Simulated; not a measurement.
A set of 12 reactions (ligand exchange), with CCSD(T)/CBS values in kJ/mol:

```tsv
reaction	ΔE
`BN[SiH2]NC` + `N=C(N)F` → `BNC(=N)F` + `CN[SiH2]N`	16.5
`NBO` + `BCS` → `BCSBO` + NH₃	8.7
`O[SiH2]/C=C\[SiH](O)O` + `C[SeH]` → `C[Se][SiH2]O` + `C=C[SiH](O)O`	-64.2
`C[SiH2]BO[SiH3]` + `BS` → `BS[SiH2]C` + `BO[SiH3]`	-82.3
`F[SiH](F)/C=C\[SiH3]` + `[SH][GeH3]` → `F[SiH](F)[S][GeH3]` + `C=C[SiH3]`	-73.2
`CO[SiH2]B(O)F` + `[OH][GeH3]` → `CO[SiH2][O][GeH3]` + `OBF`	-148.5
`O[SiH](F)C[SiH3]` + `[OH][GeH3]` → `O[SiH](F)[O][GeH3]` + `C[SiH3]`	-130.1
`CC(C)[NH][Hf]([Cl])([Cl])[Cl]` + H–F → `CC(C)[NH][Hf]([F])([Cl])[Cl]` + HCl	-8.9
`B[CH2][SnH2][Cl]` + NH₃ → `[NH2][SnH2][Cl]` + `BC`	16.0
`BO[SiH2][GeH2][F]` + NH₃ → `[NH2][GeH2][F]` + `BO[SiH3]`	-19.3
`[CH3][GeH3]` + `[NH2][GeH2][F]` → `[F][GeH2][NH][GeH3]` + CH₄	-26.9
`BC(F)BC` + `C[NH][ZnH]` → `B[N](C)[ZnH]` + `CBCF`	-146.3
```

Gas-phase electronic energies from the program, PBE0-D4/def2-TZVP geometries. CBS: MP2 limit from def2 TZ/QZ plus the TZ coupled-cluster correction, frozen cores. This one scheme is used for every species. Double bonds are as drawn, so ΔE can hold a change between cis and trans. DFT in def2-TZVPP. B3LYP here is the variant with VWN-RPA as its local correlation; programs differ in this. Elements past krypton have def2 core potentials. For Ge, Hf, Se, Sn outer-core shells are correlated without core-valence functions, which leaves a few kJ/mol of doubt a bond. Scalar relativity is left out up to krypton. One conformer a species, not always the lowest. Close contacts that the SMILES don't draw, and that count in the energies: S···B 2.14 Å in `BCSBO`.

(1) Give the mean, mean absolute and largest difference (level minus CCSD(T)/CBS, kJ/mol) for: PBE-D4, r2SCAN-D4, B3LYP-D4, ωB97X-V, ωB97M-V, B2PLYP, B3LYP, MP2/def2-TZVPP, CCSD/def2-TZVPP, CCSD(T)/def2-TZVPP, HF/def2-QZVPP, MP2/def2-QZVPP, HF/CBS(def2), CCSD/CBS(def2). (Best estimate.)

The largest T1 diagnostic in the set is 0.016, for `B[N](C)[ZnH]` (customary mark 0.02).

CCSD(T)/CBS is a level of theory with its own doubt, and the functionals carry their triple-zeta basis error, so these figures describe this set and don't rank the functionals.

## Answers

(1) The program gave:
```json
{"level": "PBE-D4", "mean": "5.5", "mean absolute": "9.9", "largest": "26.8"}
{"level": "r2SCAN-D4", "mean": "0.4", "mean absolute": "4.5", "largest": "-10.7"}
{"level": "B3LYP-D4", "mean": "1.5", "mean absolute": "4.9", "largest": "9.9"}
{"level": "ωB97X-V", "mean": "0.8", "mean absolute": "4.9", "largest": "-13.9"}
{"level": "ωB97M-V", "mean": "0.4", "mean absolute": "3.2", "largest": "-10.2"}
{"level": "B2PLYP", "mean": "-1.1", "mean absolute": "4.0", "largest": "-10.6"}
{"level": "B3LYP", "mean": "1.1", "mean absolute": "6.8", "largest": "19.6"}
{"level": "MP2/def2-TZVPP", "mean": "-2.9", "mean absolute": "4.4", "largest": "-9.0"}
{"level": "CCSD/def2-TZVPP", "mean": "-0.2", "mean absolute": "4.2", "largest": "11.6"}
{"level": "CCSD(T)/def2-TZVPP", "mean": "-0.2", "mean absolute": "2.5", "largest": "5.4"}
{"level": "HF/def2-QZVPP", "mean": "-5.4", "mean absolute": "14.7", "largest": "55.1"}
{"level": "MP2/def2-QZVPP", "mean": "-2.9", "mean absolute": "4.8", "largest": "-10.7"}
{"level": "HF/CBS(def2)", "mean": "-5.5", "mean absolute": "14.8", "largest": "55.2"}
{"level": "CCSD/CBS(def2)", "mean": "-0.1", "mean absolute": "2.4", "largest": "11.3"}
```

Wall-clock times of runs on species here (2 to 16 atoms): PBE-D4/def2-TZVPP single point (43 runs), 0.2 to 12 s each on 2 to 5 threads, plus one NVIDIA H100 GPU for 5 of the runs; B3LYP-D4/def2-TZVPP single point (43 runs), 0.25 to 9 s each on 2 to 5 threads, plus one NVIDIA H100 GPU for 5 of the runs; B97M-V/def2-TZVPP single point (28 runs), 0.45 to 14 s each on 2 to 5 threads, plus one NVIDIA H100 GPU for 2 of the runs; wB97M-V/def2-TZVPP single point (43 runs), 0.55 to 21 s each on 2 to 5 threads, plus one NVIDIA H100 GPU for 5 of the runs; PBE0-D4/def2-TZVP relaxation (43 runs), 0.65 s to 2.6 min each on 2 to 5 threads, plus one NVIDIA H100 GPU for 6 of the runs; PBE0-D4/def2-TZVP vibrational analysis (28 runs), 1.2 s to 3.8 min each on 2 to 5 threads, plus one NVIDIA H100 GPU for 3 of the runs. They ran on various AMD EPYC, Arm Neoverse and Intel Xeon processors (where recorded). Some hosts and some GPUs were shared, so the times are rough. The program was a development build.
